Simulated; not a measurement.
Removal energies from the polonium ion Po12+, [Xe] 4f14 5d(3/2: 4, 5/2: 0), by Delta-SCF beside the eigenvalue of the level emptied. Calculated with a radial shooting solver on a logarithmic mesh with Libxc functionals: Dirac Kohn-Sham, relativistic LDA (MacDonald-Vosko exchange, VWN5 correlation), spin-unpolarised, spherical densities, finite nucleus; Fermi nuclear charge, rms radius of each element as measured or else 0.836 A^(1/3) + 0.57 fm. Sub-shells are occupied by j as written (lower j first in brackets).

removed from                                       final configuration  Delta-SCF (eV)  -eigenvalue (eV)
5d3/2                                     [Xe] 4f14 5d(3/2: 3, 5/2: 0)          236.07            224.93
5p3/2         [Kr] 4d10 4f14 5s2 5p(1/2: 2, 3/2: 3) 5d(3/2: 4, 5/2: 0)          307.37            295.14
5p1/2         [Kr] 4d10 4f14 5s2 5p(1/2: 1, 3/2: 4) 5d(3/2: 4, 5/2: 0)          338.51            325.45
5s1/2                        [Kr] 4d10 4f14 5s1 5p6 5d(3/2: 4, 5/2: 0)          385.45            371.91

Time and hardware: 5 timed runs behind this took 0.2 to 0.21 s of wall time each (median 0.2 s), on one thread (processor not recorded).
